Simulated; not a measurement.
Isolated molecules relaxed with PBE0-D4/def2-TZVP; ΔE leaves out vibrations. CCSD(T)/CBS adds triple-zeta CCSD(T) − MP2 to the extrapolated MP2 energy (def2 sets, frozen cores). This one scheme is used for every species. DFT in def2-TZVPP. B3LYP here is the variant with VWN-RPA as its local correlation; programs differ in this. Each species was taken in one conformer, which may not be the lowest.

Reaction (ligand exchange at the Al–C bond): `[OH][Al]([F])[CH2][SiH3]` + NH₃ → `[NH2][Al]([OH])[F]` + `C[SiH3]`

```
             level  ΔE (kJ/mol)  difference from CCSD(T)/CBS
            PBE-D4        -60.0                          8.2
         r2SCAN-D4        -68.5                         -0.3
           PBE0-D4        -62.9                          5.3
           ωB97X-V        -68.3                         -0.1
            B2PLYP        -72.9                         -4.7
               PBE        -62.3                          5.9
            r2SCAN        -69.4                         -1.2
              PBE0        -65.2                          3.0
             B3LYP        -73.8                         -5.6
    MP2/def2-TZVPP        -69.0                         -0.8
   CCSD/def2-TZVPP        -70.9                         -2.7
CCSD(T)/def2-TZVPP        -68.1                          0.1
     HF/def2-QZVPP        -83.7                        -15.5
    MP2/def2-QZVPP        -69.4                         -1.2
SCS-MP2/def2-QZVPP        -72.6                         -4.4
      HF/CBS(def2)        -83.9                        -15.7
       CCSD(T)/CBS        -68.2                            0
```

Largest T1 diagnostic among the species: 0.012.

The D4 term adds +3.6 kJ/mol with B3LYP and +2.3 kJ/mol with PBE0; it sums over pairs of atoms, weighted by their polarisabilities, and B3LYP, whose exchange is more repulsive, gets the larger term. In def2-TZVPP, CCSD(T) changes the Hartree–Fock value by +14.8 kJ/mol (the triples alone add +2.8 kJ/mol) and MP2 changes it by +13.8 kJ/mol.

CCSD(T)/CBS has its own doubt, a few kJ/mol and more with outer-core shells, so smaller differences from it don't rank the levels.

Wall-clock times of runs on species here (4 to 11 atoms): PBE0-D4/def2-TZVPP single point (4 runs), 0.46 to 2.8 s each on 2 to 4 threads; r2SCAN-D4/def2-TZVPP single point (4 runs), 1.4 to 4.1 s each on 2 to 4 threads; wB97X-V/def2-TZVPP single point (4 runs), 1.9 to 8 s each on 2 to 4 threads; CCSD(T)/def2-QZVPP single point, 10 s on 2 threads; CCSD(T)/def2-TZVPP single point (4 runs), 1.6 s to 2.5 min each on 2 to 4 threads; PBE0-D4/def2-TZVP vibrational analysis (3 runs), 7.5 s to 2.7 min each on 2 to 4 threads. They ran on AMD EPYC 7R13 or Arm Neoverse V2 (where recorded). Some hosts were shared, and the program was a development build.
